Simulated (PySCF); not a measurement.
Input for PySCF:
```python
from pyscf import gto, scf, dft

mol = gto.M(
    atom='''
C     0.835192   -0.011737   -0.937763
C     2.084743   -0.177637   -0.169537
C    -0.254507    0.777394   -0.466430
H     0.677043   -0.663505   -1.782533
H     2.085227   -1.137528    0.358041
Cl   -1.350148   -0.283367    0.715905
H     2.948546   -0.189084   -0.835151
H     2.203159    0.612184    0.568440
H     0.023736    1.600461    0.184586
H    -0.977760    1.066592   -1.221389
''',
    basis='sto-3g',
    charge=0,
    spin=1,
    verbose=4,
)

mf = dft.UKS(mol)
mf.xc = 'blyp'
mf.grids.atom_grid = (99, 590)
mf.grids.prune = None
mf.kernel()
```

Predict the Mulliken (on the basis functions themselves) charges in atom order from BLYP/STO-3G run with PySCF.

C1 -0.03, C2 -0.24, C3 -0.12, H4 0.08, H5 0.10, Cl6 -0.20, H7 0.09, H8 0.09, H9 0.11, H10 0.11

Estimate the nuclear repulsion energy that BLYP/STO-3G returns for this input.

150.0010 Eh

Give the dipole moment at the level BLYP/STO-3G.

2.58 D

What total energy does BLYP/STO-3G give?

-571.4965 Eh

What is the computed <S^2> (BLYP/STO-3G)?

0.754

These values belong to the state on which the SCF converged, which isn't shown to be the lowest.
